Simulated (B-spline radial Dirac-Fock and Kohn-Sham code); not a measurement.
Calculated with an atomic code on a B-spline grid, using one-electron (LDA, Dirac) transition rates at Dirac-Fock energies. Free neutral atoms.

Question: Order these holes by fluorescence yield, smallest first.
A. Ge M5 (3d5/2)
B. At L3 (2p3/2)
C. Mo L3 (2p3/2)
D. Os M5 (3d5/2)
E. Kr M5 (3d5/2)

Answer: A (1.24e-05), E (7.82e-05), D (0.0213), C (0.0374), B (0.370).
